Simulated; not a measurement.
# Worked example: Zr(CH3)2(NH2)2 + C2H7NZn → Zr(CH3)(NH2)3 + C3H8Zn

Gas-phase species: Zr(CH3)2(NH2)2, singlet; C2H7NZn `C[CH2][Zn][NH2]`, singlet; Zr(CH3)(NH2)3, singlet; C3H8Zn `C[CH2][Zn][CH3]`, singlet. The partners trade CH3 for NH2: Zr–CH3 and Zn–NH2 bonds give way to Zr–NH2 and Zn–CH3.

Shapes, held fixed at every level: PBE0-D4/def2-TZVP. Flexible molecules stand in one conformer, not always the lowest. Programs: an electronic-structure code. Electronic energies: no zero-point or thermal term.

At wB97X-V/def2-TZVPP; 1 Eh = 2625.50 kJ/mol:

| species | energy (Eh) |
| --- | --- |
| Zr(CH3)2(NH2)2 | -238.856167 |
| C2H7NZn | -1914.419489 |
| Zr(CH3)(NH2)3 | -254.947624 |
| C3H8Zn | -1898.357823 |

Question: Work out ΔE of the reaction at this level.

Answer: 
1. Products less reactants: (-254.947624) + (-1898.357823) − [(-238.856167) + (-1914.419489)] = -0.029791 Eh = -78.2 kJ/mol.

Other levels give -79.6 (wB97M-V/def2-TZVPP) to -76.0 kJ/mol (r2SCAN-D4/def2-TZVPP). No measured value is set beside it here. For atoms past krypton def2 sets carry core potentials with scalar relativity. Relativity is left out for Zn.

Cost: 31 timed runs behind this (inputs of 11 to 15 atoms) took 2.9 s to 7.8 min of wall time each (median 11 s), on 2 to 4 threads of various AMD EPYC and Arm Neoverse processors. The hosts were shared, so the times are rough. The program was a development build.
